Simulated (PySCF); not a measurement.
Isomers of C7H10OSSi, mass 170.022 u with the commonest isotopes. Theory: PBE0/pcSseg-1 in PySCF (dipole) on a GFN2-xTB geometry, gas phase. One conformer each, none proved a minimum here; rigid rotors.

Question: Order these by rotational constant C, largest first.
A. `[CH2:1]=[C:2]1[CH:3]=[C:4]([O:5][SiH3:6])/[C:7]1=[CH:8]/[S:9][CH3:10]` with C3–C4–O5–Si6 -178°, C7–C8–S9–C10 -176°
B. `[CH3:1][C@@H:2]1[CH2:3][S:4][Si@H:5]1[c:6]1[cH:7][cH:8][cH:9][o:10]1` with S4–Si5–C6–C7 26°, C1–C2–C3–S4 -137°, C2–C3–S4–Si5 12°, C3–S4–Si5–C6 -126°, C1–C2–Si5–S4 131°
C. `[CH3:1][c:2]1[cH:3][cH:4][c:5]([SH:6])[c:7]([O:8][SiH3:9])[cH:10]1` with C4–C5–S6–H 180°, C5–C7–O8–Si9 180°
D. `[CH3:1]/[CH:2]=[CH:3]/[SiH2:4][C:5]#[C:6][C:7](=[S:8])[O:9][CH3:10]` with C2–C3–Si4–C5 134°, C6–C7–O9–C10 -179°
E. `[CH3:1][c:2]1[s:3][cH:4][cH:5][c:6]1/[CH:7]=[CH:8]\[O:9][SiH3:10]` with C5–C6–C7–C8 -1°, C7–C8–O9–Si10 -176°
F. `[CH3:1]/[CH:2]=[CH:3]/[O:4][SiH2:5][c:6]1[cH:7][cH:8][cH:9][s:10]1` with C2–C3–O4–Si5 0°, C3–O4–Si5–C6 -179°, O4–Si5–C6–C7 -1°

Answer: B (512.6 MHz), C (483.2 MHz), A (431.0 MHz), E (391.2 MHz), F (354.9 MHz), D (288.0 MHz).

Question: Order these by radius of gyration √(Σ m r²/M), smallest first.
A. `[CH3:1][c:2]1[cH:3][cH:4][c:5]([SH:6])[c:7]([O:8][SiH3:9])[cH:10]1` with C4–C5–S6–H 180°, C5–C7–O8–Si9 180°
B. `[CH3:1]/[CH:2]=[CH:3]/[O:4][SiH2:5][c:6]1[cH:7][cH:8][cH:9][s:10]1` with C2–C3–O4–Si5 0°, C3–O4–Si5–C6 -179°, O4–Si5–C6–C7 -1°
C. `[CH2:1]=[C:2]1[CH:3]=[C:4]([O:5][SiH3:6])/[C:7]1=[CH:8]/[S:9][CH3:10]` with C3–C4–O5–Si6 -178°, C7–C8–S9–C10 -176°
D. `[CH3:1]/[CH:2]=[CH:3]/[SiH2:4][C:5]#[C:6][C:7](=[S:8])[O:9][CH3:10]` with C2–C3–Si4–C5 134°, C6–C7–O9–C10 -179°
E. `[CH3:1][c:2]1[s:3][cH:4][cH:5][c:6]1/[CH:7]=[CH:8]\[O:9][SiH3:10]` with C5–C6–C7–C8 -1°, C7–C8–O9–Si10 -176°

Answer: A (2.486 Å), C (2.631 Å), E (2.761 Å), B (2.898 Å), D (3.273 Å).

Question: Order these by rotational constant B, smallest first.
A. `[CH:1]#[C:2][C@@H:3]1[CH:4]=[C:5]([S:6][CH3:7])[CH2:8][O:9][SiH2:10]1` with C4–C5–S6–C7 6°, C2–C3–C4–C5 -169°, C4–C5–C8–O9 39°, C5–C8–O9–Si10 -28°, C8–O9–Si10–C3 -10°
B. `[CH2:1]=[C:2]1[CH:3]=[C:4]([O:5][SiH3:6])/[C:7]1=[CH:8]/[S:9][CH3:10]` with C3–C4–O5–Si6 -178°, C7–C8–S9–C10 -176°
C. `[CH3:1]/[CH:2]=[CH:3]/[SiH2:4][C:5]#[C:6][C:7](=[S:8])[O:9][CH3:10]` with C2–C3–Si4–C5 134°, C6–C7–O9–C10 -179°
D. `[CH3:1][c:2]1[s:3][cH:4][cH:5][c:6]1/[CH:7]=[CH:8]\[O:9][SiH3:10]` with C5–C6–C7–C8 -1°, C7–C8–O9–Si10 -176°
E. `[CH3:1][c:2]1[cH:3][cH:4][c:5]([SH:6])[c:7]([O:8][SiH3:9])[cH:10]1` with C4–C5–S6–H 180°, C5–C7–O8–Si9 180°
F. `[CH3:1][C@@H:2]1[CH2:3][S:4][Si@H:5]1[c:6]1[cH:7][cH:8][cH:9][o:10]1` with S4–Si5–C6–C7 26°, C1–C2–C3–S4 -137°, C2–C3–S4–Si5 12°, C3–S4–Si5–C6 -126°, C1–C2–Si5–S4 131°
G. `[CH3:1]/[CH:2]=[CH:3]/[O:4][SiH2:5][c:6]1[cH:7][cH:8][cH:9][s:10]1` with C2–C3–O4–Si5 0°, C3–O4–Si5–C6 -179°, O4–Si5–C6–C7 -1°

Answer: C (309.8 MHz), G (389.9 MHz), D (465.6 MHz), F (593.6 MHz), B (672.1 MHz), A (713.0 MHz), E (847.1 MHz).

| SMILES | point group | Ia (u·Å²) | Ib (u·Å²) | Ic (u·Å²) | κ | μa (D) | μb (D) | μc (D) |
| --- | --- | --- | --- | --- | --- | --- | --- | --- |
| C/C=C/[SiH2]C#CC(=S)OC | C1 | 257.57 | 1631.13 | 1755.07 | -0.97 | 0.94 | 0.62 | 1.29 |
| C/C=C/O[SiH2]c1cccs1 | – | 136.85 | 1296.03 | 1423.93 | -0.98 | 0.42 | 0.36 | 0.01 |
| Cc1ccc(S)c(O[SiH3])c1 | – | 458.20 | 596.60 | 1045.91 | 0.17 | 0.28 | 2.48 | 0.05 |
| C#C[C@@H]1C=C(SC)CO[SiH2]1 | C1 | 365.79 | 708.78 | 1027.09 | -0.50 | 0.58 | 1.57 | 0.51 |
| Cc1sccc1/C=C\O[SiH3] | near Cs | 215.58 | 1085.53 | 1291.90 | -0.92 | 1.58 | 0.98 | 0.06 |
| C=C1C=C(O[SiH3])/C1=C/SC | near Cs | 430.07 | 751.99 | 1172.57 | -0.35 | 0.48 | 3.10 | 0.09 |
| C[C@@H]1CS[Si@H]1c1ccco1 | C1 | 261.44 | 851.33 | 986.00 | -0.89 | 1.04 | 1.75 | 1.30 |

Run times: 7 timed runs behind this (PBE0/pcSseg-1 NMR shielding; inputs of 20 atoms) took 62 s to 2.8 min of wall time each (median 76 s), on one thread of various Arm Neoverse and Intel Xeon processors. The hosts were shared with other jobs, which can slow a run.
